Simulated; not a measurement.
Results at the PBE0-D4/def2-TZVP geometry: HOMO energy (ωB97M-V/def2-TZVPP) -9.92 eV; HOMO–LUMO gap (PBE/def2-TZVPP) 5.77 eV; LUMO energy (ωB97M-V/def2-TZVPP) 1.78 eV.

Each molecule was computed in one conformer, which needn't be the lowest.

(1) Which molecule gave them?
A. `[CH3][Ge]([OH])([OH])[SiH3]`
B. `[CH3][Ge]([OH])([OH])[OH]`
C. `O[SiH](O)[CH2][GeH3]`
D. `C[SiH](O)[GeH2][OH]`

## Answers

(1) A. The others give `[CH3][Ge]([OH])([OH])[OH]`: -10.88, 6.23, 1.77; `C[SiH](O)[GeH2][OH]`: -9.47, 4.77, 1.24; `O[SiH](O)[CH2][GeH3]`: -10.52, 6.66, 2.01.

Wall time of a run on species here: PBE0-D4/def2-TZVP vibrational analysis, 3.3 min. It ran on 4 threads of AMD EPYC 7R43. Shared host; development build.
